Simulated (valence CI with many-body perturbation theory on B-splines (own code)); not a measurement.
**E1 line list for Hs¹⁰²⁺**

Method: relativistic CI+MBPT: four valence electrons over a frozen Dirac-Fock core [He], a basis of 11 s, 11 p, 9 d, 7 f, 5 g, 2 h, 1 i functions for each j, with the one-electron correlation potential Σ1, the two-electron term Σ2, the three-electron term Σ3, Breit, model QED; selected CI, second order for the rest (own B-spline code, finite nucleus).

The last digits are not significant, and no measured levels were compared; by estimate large intervals hold to a few tenths of a per cent, small ones and those within an open d or f shell to about a per cent. Among the levels kept, up to 270 cm⁻¹ of a level comes from second order outside the variational space, and about a tenth of that is noise between levels of different J, which matters for small intervals.

Lines 151 to 200 of 206 in falling wavelength, among levels below 2678.7 Ry, chosen from the strongest by gf and those to the six lowest levels. Wavelengths and rates use the calculated energies. Electric multipoles are in the length gauge, E1 and E2 with the static RPA response of the core. Weak lines are less certain than strong ones. Lines between different terms over intervals too small for the method are left out, as are lines whose strength nearly cancels. The highest levels of a list are the least certain.

Levels are named by their leading jj configuration (3d3/2^4 stands for four electrons in 3d with j = 3/2), which in mixed levels can hold well under half, so a name can repeat and another be missing. Letters in brackets count levels of one name in rising energy.

| λ vac (Å) | Upper | Lower | A (s⁻¹) | S (a.u.) with core polarisation | S without |
| --- | --- | --- | --- | --- | --- |
| 1.038 | (2s^2 2p1/2 3d3/2) J=2 | (2s^2 2p3/2^2) J=2 | 1.63e+10 | 4.49e-08 | 4.49e-08 |
| 1.035 | (2s^2 2p1/2 3d3/2) J=1 | (2s^2 2p3/2^2) J=2 | 3.20e+07 | 5.26e-11 | 5.29e-11 |
| 1.027 | (2s 2p1/2^2 3d3/2) J=2 | (2s 2p1/2 2p3/2^2) J=2 [a] | 1.63e+10 | 4.36e-08 | 4.36e-08 |
| 1.002 | (2s 2p1/2^2 3p3/2) J=2 | (2s^2 2p3/2^2) J=2 | 1.39e+07 | 3.46e-11 | 3.46e-11 |
| 1.001 | (2s 2p1/2^2 3p3/2) J=1 | (2s^2 2p3/2^2) J=2 | 1.98e+09 | 2.93e-09 | 2.93e-09 |
| 0.9888 | (2s^2 2p1/2 3d5/2) J=3 | (2s^2 2p3/2^2) J=2 | 2.59e+08 | 8.67e-10 | 8.62e-10 |
| 0.9888 | (2s^2 2p1/2 3d5/2) J=2 | (2s^2 2p3/2^2) J=2 | 3.55e+09 | 8.47e-09 | 8.48e-09 |
| 0.7021 | (2s^2 2p1/2 3p1/2) J=1 | (2s 2p1/2^2 2p3/2) J=1 | 5.09e+11 | 2.61e-07 | 2.61e-07 |
| 0.6977 | (2s^2 2p1/2 3p1/2) J=0 | (2s 2p1/2^2 2p3/2) J=1 | 3.17e+13 | 5.31e-06 | 5.31e-06 |
| 0.6959 | (2s^2 2p1/2 3p1/2) J=1 | (2s 2p1/2^2 2p3/2) J=2 | 9.52e+11 | 4.75e-07 | 4.75e-07 |
| 0.6874 | (2s 2p1/2^2 3s) J=1 | (2s 2p1/2^2 2p3/2) J=1 | 2.97e+14 | 1.43e-04 | 1.43e-04 |
| 0.6843 | (2s 2p1/2^2 3s) J=0 | (2s 2p1/2^2 2p3/2) J=1 | 1.74e+15 | 2.75e-04 | 2.75e-04 |
| 0.6815 | (2s 2p1/2^2 3s) J=1 | (2s 2p1/2^2 2p3/2) J=2 | 1.53e+15 | 7.18e-04 | 7.18e-04 |
| 0.6807 | (2s^2 2p1/2 3s) J=1 | (2s^2 2p1/2 2p3/2) J=2 | 1.52e+15 | 7.08e-04 | 7.08e-04 |
| 0.6804 | (2s^2 2p1/2 3s) J=0 | (2s^2 2p1/2 2p3/2) J=1 | 1.82e+15 | 2.84e-04 | 2.84e-04 |
| 0.6803 | (2s^2 2p1/2 3s) J=1 | (2s^2 2p1/2 2p3/2) J=1 | 3.02e+14 | 1.41e-04 | 1.41e-04 |
| 0.6559 | (2s 2p1/2^2 3p1/2) J=1 | (2s^2 2p1/2 2p3/2) J=2 | 9.11e+11 | 3.81e-07 | 3.81e-07 |
| 0.6555 | (2s 2p1/2^2 3p1/2) J=1 | (2s^2 2p1/2 2p3/2) J=1 | 2.82e+11 | 1.18e-07 | 1.17e-07 |
| 0.6553 | (2s 2p1/2^2 3p1/2) J=0 | (2s^2 2p1/2 2p3/2) J=1 | 7.81e+12 | 1.08e-06 | 1.08e-06 |
| 0.6521 | (2p1/2 2p3/2^3) J=1 | (2s 2p1/2^2 2p3/2) J=1 | 7.34e+11 | 3.01e-07 | 3.02e-07 |
| 0.6517 | (2p1/2 2p3/2^3) J=2 | (2s 2p1/2^2 2p3/2) J=1 | 6.31e+10 | 4.31e-08 | 4.32e-08 |
| 0.6503 | (2s 2p1/2 2p3/2^2) J=1 [a] | (2s^2 2p1/2^2) J=0 | 5.34e+11 | 2.18e-07 | 2.18e-07 |
| 0.6502 | (2s 2p3/2^3) J=2 | (2s^2 2p1/2 2p3/2) J=2 | 1.07e+11 | 7.22e-08 | 7.23e-08 |
| 0.6501 | (2s 2p1/2 2p3/2^2) J=1 [b] | (2s^2 2p1/2^2) J=0 | 4.50e+10 | 1.83e-08 | 1.83e-08 |
| 0.6498 | (2s 2p3/2^3) J=2 | (2s^2 2p1/2 2p3/2) J=1 | 6.65e+10 | 4.51e-08 | 4.51e-08 |
| 0.6468 | (2p1/2 2p3/2^3) J=1 | (2s 2p1/2^2 2p3/2) J=2 | 9.67e+10 | 3.87e-08 | 3.88e-08 |
| 0.6464 | (2p1/2 2p3/2^3) J=2 | (2s 2p1/2^2 2p3/2) J=2 | 1.10e+11 | 7.31e-08 | 7.31e-08 |
| 0.6449 | (2s 2p3/2^3) J=1 | (2s^2 2p1/2 2p3/2) J=2 | 1.02e+11 | 4.07e-08 | 4.08e-08 |
| 0.6446 | (2s 2p3/2^3) J=1 | (2s^2 2p1/2 2p3/2) J=1 | 7.38e+11 | 2.93e-07 | 2.93e-07 |
| 0.6074 | (2s^2 2p1/2 3p3/2) J=2 | (2s 2p1/2^2 2p3/2) J=1 | 7.97e+11 | 4.41e-07 | 4.41e-07 |
| 0.6073 | (2s^2 2p1/2 3p3/2) J=1 | (2s 2p1/2^2 2p3/2) J=1 | 1.93e+11 | 6.40e-08 | 6.40e-08 |
| 0.6028 | (2s^2 2p1/2 3p3/2) J=2 | (2s 2p1/2^2 2p3/2) J=2 | 1.46e+11 | 7.92e-08 | 7.91e-08 |
| 0.6027 | (2s^2 2p1/2 3p3/2) J=1 | (2s 2p1/2^2 2p3/2) J=2 | 6.32e+10 | 2.05e-08 | 2.05e-08 |
| 0.5891 | (2s 2p1/2^2 3d3/2) J=1 | (2s 2p1/2^2 2p3/2) J=1 | 9.84e+14 | 2.98e-04 | 2.98e-04 |
| 0.5891 | (2s 2p1/2^2 3d3/2) J=2 | (2s 2p1/2^2 2p3/2) J=1 | 9.33e+13 | 4.71e-05 | 4.71e-05 |
| 0.5848 | (2s 2p1/2^2 3d3/2) J=1 | (2s 2p1/2^2 2p3/2) J=2 | 2.06e+14 | 6.11e-05 | 6.11e-05 |
| 0.5847 | (2s 2p1/2^2 3d3/2) J=2 | (2s 2p1/2^2 2p3/2) J=2 | 1.16e+15 | 5.72e-04 | 5.72e-04 |
| 0.5844 | (2s^2 2p1/2 3d3/2) J=2 | (2s^2 2p1/2 2p3/2) J=2 | 1.12e+15 | 5.51e-04 | 5.52e-04 |
| 0.5842 | (2s^2 2p1/2 3d3/2) J=2 | (2s^2 2p1/2 2p3/2) J=1 | 1.26e+14 | 6.18e-05 | 6.18e-05 |
| 0.5837 | (2s^2 2p1/2 3d3/2) J=1 | (2s^2 2p1/2 2p3/2) J=2 | 2.02e+14 | 5.95e-05 | 5.95e-05 |
| 0.5834 | (2s^2 2p1/2 3d3/2) J=1 | (2s^2 2p1/2 2p3/2) J=1 | 1.04e+15 | 3.06e-04 | 3.06e-04 |
| 0.5731 | (2s 2p1/2^2 3p3/2) J=2 | (2s^2 2p1/2 2p3/2) J=2 | 6.38e+12 | 2.96e-06 | 2.96e-06 |
| 0.5729 | (2s 2p1/2^2 3d5/2) J=2 | (2s 2p1/2^2 2p3/2) J=1 | 6.53e+15 | 3.03e-03 | 3.03e-03 |
| 0.5728 | (2s 2p1/2^2 3p3/2) J=2 | (2s^2 2p1/2 2p3/2) J=1 | 5.80e+13 | 2.69e-05 | 2.69e-05 |
| 0.5726 | (2s 2p1/2^2 3p3/2) J=1 | (2s^2 2p1/2 2p3/2) J=2 | 3.85e+11 | 1.07e-07 | 1.07e-07 |
| 0.5724 | (2s 2p1/2^2 3p3/2) J=1 | (2s^2 2p1/2 2p3/2) J=1 | 1.02e+12 | 2.84e-07 | 2.84e-07 |
| 0.5694 | (2s 2p1/2^2 3d5/2) J=3 | (2s 2p1/2^2 2p3/2) J=2 | 7.29e+15 | 4.65e-03 | 4.65e-03 |
| 0.5688 | (2s 2p1/2^2 3d5/2) J=2 | (2s 2p1/2^2 2p3/2) J=2 | 6.77e+14 | 3.07e-04 | 3.07e-04 |
| 0.5687 | (2s^2 2p1/2 3d5/2) J=3 | (2s^2 2p1/2 2p3/2) J=2 | 7.30e+15 | 4.64e-03 | 4.64e-03 |
| 0.5687 | (2s^2 2p1/2 3d5/2) J=2 | (2s^2 2p1/2 2p3/2) J=2 | 7.41e+14 | 3.36e-04 | 3.36e-04 |

Run time: the run behind this needed 2.8 min on one thread of Arm Neoverse V2. The host was shared with other jobs.
